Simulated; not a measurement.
Total energies of [Cu(CN)4]- (CuC4N4⁻) from the program at PBE-D4/def2-TZVPD, gas phase (1 Eh = 27.2114 eV = 2625.5 kJ/mol). The reference geometry is relaxed at r2SCAN-D4/def2-SVPD.

```
            state                        geometry  energy (Eh)
charge -1 singlet                       reference  -2011.48295
 charge 0 doublet                       reference  -2011.23082
charge -1 triplet  relaxed at r2SCAN-D4/def2-SVPD  -2011.41088
```

**Question.** Work out the vertical ionisation energy to the doublet.

**Answer.** E(charge 0 doublet) − E(charge -1 singlet) = -2011.23082 − (-2011.48295) = 0.25213 Eh = 6.86 eV. For comparison, −ε of the highest occupied level is 4.40 eV at this level, 2.46 eV less.

**Question.** Which of the charge -1 states is lowest, and how far above it are the others?

**Answer.** The singlet. triplet: -2011.41088 − (-2011.48295) = 0.07207 Eh = 189.2 kJ/mol.

At PBE-D4/def2-TZVPD the gap within one spin of the charge 0 doublet nearly closes, so an electron or hole may be smeared out by delocalisation error.

Cost: 3 timed runs behind this (PBE-D4/def2-TZVPD single point; inputs of 9 atoms) took 3.1 to 16 s of wall time each, on 4 threads of Intel Xeon 6975P-C. Launch command: `dft run in.yaml --threads 4 --pin off --events-out ev --progress --plain --max-ram 4787MiB`. The hosts were shared with other jobs. The program was a development build.
